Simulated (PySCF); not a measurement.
**Ionisation energy of Po³⁺ by level of theory**

Po³⁺ [Xe] 4f14 5d10 6s2 6p1 [6p1/2^1, M_J = 1/2] → Po⁴⁺ [Xe] 4f14 5d10 6s2, as a difference of total energies. All numbers are calculated (PySCF 2.14, the two-component X2C-1e Hamiltonian, in x2c-QZVPPall-2c). Correlated levels: [Kr] 4d10 4f14 frozen; the 46 highest virtual spinors dropped. "Screened" scales the spin-orbit matrix elements by Boettger's factors to mimic the two-electron term; Breit and QED terms are absent.

```tsv
method	ionisation energy (eV)
GHF (spin-free)	34.222
GMP2 (spin-free)	34.753
GHF (screened spin-orbit)	36.815
GMP2 (screened spin-orbit)	37.280
```

Question: How much does correlation contribute at GMP2 (screened spin-orbit)?

Answer: 37.280 − (36.815) = 0.465 eV, measured against GHF (screened spin-orbit).

The spin-free rows lack the spin-orbit shift.

For comparison: 36 ± 1.7 eV (theoretical estimate listed by NIST; NIST Atomic Spectra Database, ionization energies).
